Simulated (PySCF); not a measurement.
## Splitting trees

Numbering as in the mapped SMILES `[CH3:1][O:2]/[CH:3]=[CH:4]\[CH:5]([CH3:6])[CH3:7]`; H(Xn) means a hydrogen on atom n.

[PySCF 2.14.0 with density-fitted response routines: spin–spin couplings from B3LYP/pcJ-1 (without the spin–dipole term); PBE0-D3(BJ)/def2-SVP geometry; NMR shieldings at CAM-B3LYP/pcSseg-1/GIAO; one conformer; no relativistic terms; averaged over atoms made equivalent by symmetry, fast rotation or ring inversion; no solvent model]

Referencing at the same level of theory: 1H (σ = 31.33 ppm) against TMS.

Spectrometer: 600 MHz for 1H. First-order analysis; couplings under 1 Hz (under 4 Hz in carbon signals) are ignored, and nearly equal couplings are merged; the smaller ones broaden or split the lines further.

Q: What pattern does H(C4) show (1H)?

A: A doublet of doublets at δ 4.17: 11.5 Hz to H(C5) (1 × 1H, 3 bonds away), 7.6 Hz to H(C3) (1 × 1H, 3 bonds away). Lines in Hz from the centre (relative intensity): +9.6 (1), +1.9 (1), -1.9 (1), -9.6 (1). The outer lines are 19.1 Hz apart, the sum of the couplings kept, or 0.032 ppm at this field.

Q: What pattern does H(C3) show (1H)?

A: A doublet at δ 5.71: 7.6 Hz to H(C4) (1 × 1H, 3 bonds away). Lines in Hz from the centre (relative intensity): +3.8 (1), -3.8 (1). The outer lines are 7.6 Hz apart, the sum of the couplings kept, or 0.013 ppm at this field.

Q: What pattern does H(C6)/H(C7) show (1H)?

A: A doublet at δ 0.92: 7.5 Hz to H(C5) (1 × 1H, 3 bonds away). Lines in Hz from the centre (relative intensity): +3.8 (1), -3.8 (1). The outer lines are 7.5 Hz apart, the sum of the couplings kept, or 0.013 ppm at this field.

Q: What pattern does H(C5) show (1H)?

A: A doublet of septets at δ 2.69: 11.5 Hz to H(C4) (1 × 1H, 3 bonds away), 7.5 Hz to H(C6)/H(C7) (6 × 1H, 3 bonds away). Lines in Hz from the centre (relative intensity): +28.2 (1), +20.8 (6), +16.8 (1), +13.2 (15), +9.2 (6), +5.8 (20), +1.8 (15), -1.8 (15), -5.8 (20), -9.2 (6), -13.2 (15), -16.8 (1), -20.8 (6), -28.2 (1). The outer lines are 56.5 Hz apart, the sum of the couplings kept, or 0.094 ppm at this field.

Unscaled 3J(H,H) at this level run about 10 % above measured values. Couplings across =CH–CH2 type bonds come from one rotamer and its mirror image, and can be 1–2 Hz further off. Only one conformer was computed, so three-bond couplings in flexible chains and rings are approximate.

Wall time of the runs with 19 atoms in the input: CAM-B3LYP/pcSseg-1 NMR shielding, 28 s; B3LYP/pcJ-1 indirect spin-spin coupling, 86 s. They ran on one thread (processor not recorded). Each time covers all that its run computed.
